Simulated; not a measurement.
`C[Si](C)(C)C#Cc1cc2sc(-c3cc4sc(-c5cc6sc(C#C[Si](C)(C)C)cc6s5)cc4s3)cc2s1` with charge +1. Total charge 1; doublet. Geometry PBE-D4/def2-SVP, that of the neutral singlet; atoms count from 1.

```xyz
60

C    -3.990  -12.754    2.510
Si   -2.423  -12.568    1.469
C    -2.673  -13.335   -0.241
C    -0.945  -13.358    2.344
C    -2.066  -10.767    1.260
C    -1.818   -9.560    1.127
C    -1.547   -8.190    0.971
C    -0.428   -7.471    1.402
C    -0.523   -6.104    1.055
S     0.489   -4.706    1.284
C    -0.674   -3.671    0.445
C    -0.410   -2.264    0.277
C    -1.229   -1.305   -0.328
C    -0.635   -0.023   -0.309
S    -1.100    1.557   -0.871
C     0.412    2.263   -0.280
C     0.676    3.670   -0.449
C     1.797    4.387   -0.021
C     1.706    5.757   -0.365
S     2.721    7.150   -0.138
C     1.548    8.190   -0.972
C     1.817    9.561   -1.128
C     2.066   10.767   -1.259
Si    2.422   12.569   -1.466
C     4.226   12.764   -1.993
C     2.119   13.439    0.186
C     1.260   13.245   -2.795
C     0.426    7.472   -1.400
C     0.522    6.104   -1.056
S    -0.491    4.707   -1.282
C     1.231    1.305    0.325
C     0.636    0.023    0.305
S     1.102   -1.558    0.867
C    -1.794   -4.388    0.014
C    -1.704   -5.757    0.360
S    -2.718   -7.151    0.131
H    -3.860  -12.293    3.510
H    -4.239  -13.826    2.652
H    -4.854  -12.263    2.017
H    -3.521  -12.854   -0.771
H    -1.766  -13.214   -0.867
H    -2.892  -14.419   -0.153
H    -0.019  -13.236    1.747
H    -1.118  -14.444    2.495
H    -0.777  -12.894    3.337
H     0.403   -7.945    1.940
H    -2.211   -1.540   -0.757
H     2.635    3.927    0.517
H     4.418   12.243   -2.953
H     4.480   13.836   -2.125
H     4.911   12.339   -1.231
H     1.068   13.312    0.515
H     2.778   13.028    0.977
H     2.325   14.526    0.096
H     0.199   13.112   -2.501
H     1.416   12.724   -3.761
H     1.440   14.329   -2.954
H    -0.406    7.946   -1.934
H     2.212    1.539    0.754
H    -2.629   -3.929   -0.528
```

Single mean-field runs in def2-SVP are fitted with def2-universal-jkfit.

Estimate the Mulliken populations of the heavy atoms from the PBE0/def2-SVP orbitals of the program.


| atom | charge (e) | spin (α − β) |
| --- | --- | --- |
| C1 | -0.33 | 0.00 |
| Si2 | 0.52 | -0.01 |
| C3 | -0.33 | 0.00 |
| C4 | -0.33 | 0.00 |
| C5 | -0.33 | 0.14 |
| C6 | 0.13 | -0.08 |
| C7 | -0.16 | 0.16 |
| C8 | 0.06 | -0.06 |
| C9 | -0.05 | 0.11 |
| S10 | 0.20 | -0.02 |
| C11 | -0.11 | 0.01 |
| C12 | -0.09 | 0.11 |
| C13 | 0.01 | 0.02 |
| C14 | -0.05 | 0.07 |
| S15 | 0.21 | -0.03 |
| C16 | -0.09 | 0.11 |
| C17 | -0.11 | 0.01 |
| C18 | 0.02 | 0.10 |
| C19 | -0.07 | 0.00 |
| S20 | 0.23 | -0.02 |
| C21 | -0.16 | 0.16 |
| C22 | 0.13 | -0.08 |
| C23 | -0.33 | 0.14 |
| Si24 | 0.52 | -0.01 |
| C25 | -0.33 | 0.00 |
| C26 | -0.33 | 0.01 |
| C27 | -0.33 | 0.00 |
| C28 | 0.06 | -0.06 |
| C29 | -0.05 | 0.11 |
| S30 | 0.20 | -0.02 |
| C31 | 0.01 | 0.02 |
| C32 | -0.05 | 0.07 |
| S33 | 0.21 | -0.03 |
| C34 | 0.02 | 0.10 |
| C35 | -0.07 | 0.00 |
| S36 | 0.23 | -0.02 |
Mulliken values depend strongly on the basis.

Where does the spin sit?

Summed by element: C 1.17, Si -0.02, S -0.15, H -0.01, of 1 unpaired in all. Largest on single atoms: C21 0.16, C7 0.16, C23 0.14.

And the Mayer bond orders between heavy atoms (over 0.3, the first 40 of 41)?

C1–Si2 1.04 (1.89 Å); Si2–C3 1.04 (1.89 Å); Si2–C4 1.04 (1.89 Å); Si2–C5 0.80 (1.85 Å); C5–C6 2.68 (1.24 Å); C6–C7 1.12 (1.41 Å); C7–C8 1.42 (1.40 Å); C7–S36 1.09 (1.78 Å); C8–C9 1.33 (1.41 Å); C9–S10 1.09 (1.74 Å); C9–C35 1.31 (1.41 Å); S10–C11 1.09 (1.77 Å); C11–C12 1.26 (1.44 Å); C11–C34 1.42 (1.40 Å); C12–C13 1.41 (1.40 Å); C12–S33 1.09 (1.77 Å); C13–C14 1.38 (1.41 Å); C14–S15 1.08 (1.74 Å); C14–C32 1.30 (1.41 Å); S15–C16 1.09 (1.77 Å); C16–C17 1.26 (1.44 Å); C16–C31 1.41 (1.40 Å); C17–C18 1.42 (1.40 Å); C17–S30 1.09 (1.77 Å); C18–C19 1.37 (1.42 Å); C19–S20 1.08 (1.74 Å); C19–C29 1.31 (1.41 Å); S20–C21 1.09 (1.78 Å); C21–C22 1.12 (1.41 Å); C21–C28 1.42 (1.40 Å); C22–C23 2.68 (1.24 Å); C23–Si24 0.80 (1.85 Å); Si24–C25 1.04 (1.89 Å); Si24–C26 1.04 (1.89 Å); Si24–C27 1.04 (1.89 Å); C28–C29 1.33 (1.41 Å); C29–S30 1.09 (1.74 Å); C31–C32 1.38 (1.41 Å); C32–S33 1.08 (1.74 Å); C34–C35 1.37 (1.42 Å).
